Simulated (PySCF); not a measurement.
HF3OSi (SMILES O[Si](F)(F)F), singlet, at a GFN2-xTB geometry, with bond 4-2 at 2.4 times its length.

Input for PySCF:
```python
from pyscf import gto, scf, mcscf
import numpy

mol = gto.M(
    atom='''
O     1.491624   -0.032907    0.593866
Si    0.014422   -0.000892    0.011741
F    -0.291115   -1.170491   -1.006672
F    -2.372070   -0.316627    2.912256
F    -0.331196    1.330241   -0.767433
H     2.285456    0.030026    0.069035
''',
    basis='6-31g',
    charge=0,
    spin=0,
    verbose=4,
)

mf = scf.RHF(mol)
mf.kernel()
mc = mcscf.CASSCF(mf, 9, 10)
mc.fix_spin_(ss=0.0)
mc.kernel()
occ = numpy.linalg.eigvalsh(mc.fcisolver.make_rdm1(mc.ci, mc.ncas, mc.nelecas))[::-1]
ss = mc.fcisolver.spin_square(mc.ci, mc.ncas, mc.nelecas)[0]
print('natural occupations', occ.round(4), ' <S^2>', round(ss, 4))
```

### Question
What does this run give for the natural occupations of the active orbitals, number of basis functions, SCF-reference Mulliken (on the basis functions themselves) charges in atom order, nuclear repulsion energy, SCF-reference dipole moment, SCF-reference HOMO energy?

### Answer

| Quantity | Result |
|---|---|
| natural occupations of the active orbitals | 2.00, 1.98, 1.98, 1.98, 1.14, 0.86, 0.02, 0.02, 0.02 |
| number of basis functions | 51 |
| SCF-reference Mulliken (on the basis functions themselves) charges in atom order | O1 -0.93, Si2 1.97, F3 -0.52, F4 -0.52, F5 -0.52, H6 0.51 |
| nuclear repulsion energy | 224.2826 Eh |
| SCF-reference dipole moment | 9.83 D |
| SCF-reference HOMO energy | -9.53 eV |
